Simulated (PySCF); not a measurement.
[PySCF 2.14: PBE0/pcSseg-1 with gauge-including orbitals; geometry: GFN2-xTB; one averaged value for each set of equivalent atoms; one conformer; no solvent model; non-relativistic Hamiltonian]

Referencing at the same level of theory: 1H and 13C vs TMS. Shifts are as computed. Against solution values, carbons near 30 ppm lie about +3 ppm off and those near 130 ppm about +5 ppm. Of 1211 compounds with measured shifts, 218 miss one by over three times the rms of a fit or turn the order of signals round; such compounds aren't used in these exercises. OH and NH positions are gas-phase values without hydrogen bonding to other molecules.

**Question.** Order these molecules by the shift of their most deshielded carbon-bound hydrogen, lowest δ first.
A. N#C/C=C(\F)[SiH2]N
B. C=C/P=P/c1ccco1
C. FC(F)(F)c1cpccp1
D. FCO/C=C\C(F)F

**Answer.** A (5.46 ppm, hydrogen on an alkene CH), D (7.10 ppm, hydrogen on an allylic sp3 CH bonded to 2 F), B (8.34 ppm, hydrogen on an aromatic CH), C (10.23 ppm, hydrogen on an aromatic CH).

**Question.** Order these molecules by the shift of their most shielded carbon, lowest δ first.
A. Cc1cpc(C=O)pc1
B. c1coc(-n2cccc2)c1
C. FCO/C=C\C(F)F
D. FC(F)(F)c1cpccp1
E. C=C/P=P/c1ccco1

**Answer.** A (31.3 ppm, methyl carbon on an aromatic ring), B (95.8 ppm, aromatic CH), C (106.0 ppm, sp3 CH2 bonded to F and O), E (118.9 ppm, aromatic CH), D (134.6 ppm, CF3 carbon).

**Question.** How many 13C and 1H signals does each give (equivalence by symmetry and fast rotation, but not about amide C–N or C=N bonds)? `FC(F)(F)c1cpccp1`, `N#C/C=C(\F)[SiH2]N`, `FCO/C=C\C(F)F`, `Cc1cpc(C=O)pc1`, `c1coc(-n2cccc2)c1`, `C=C/P=P/c1ccco1`

**Answer.** FC(F)(F)c1cpccp1: 5 C, 3 H; N#C/C=C(\F)[SiH2]N: 3 C, 3 H; FCO/C=C\C(F)F: 4 C, 4 H; Cc1cpc(C=O)pc1: 5 C, 3 H; c1coc(-n2cccc2)c1: 6 C, 5 H; C=C/P=P/c1ccco1: 6 C, 6 H.

Run times: 6 timed runs behind this (PBE0/pcSseg-1 NMR shielding; inputs of 12 to 17 atoms) took 36 to 70 s of wall time each (median 40 s), on one thread of various AMD EPYC, Arm Neoverse and Intel Xeon processors (where recorded). Some hosts were shared with other jobs, which can slow a run.
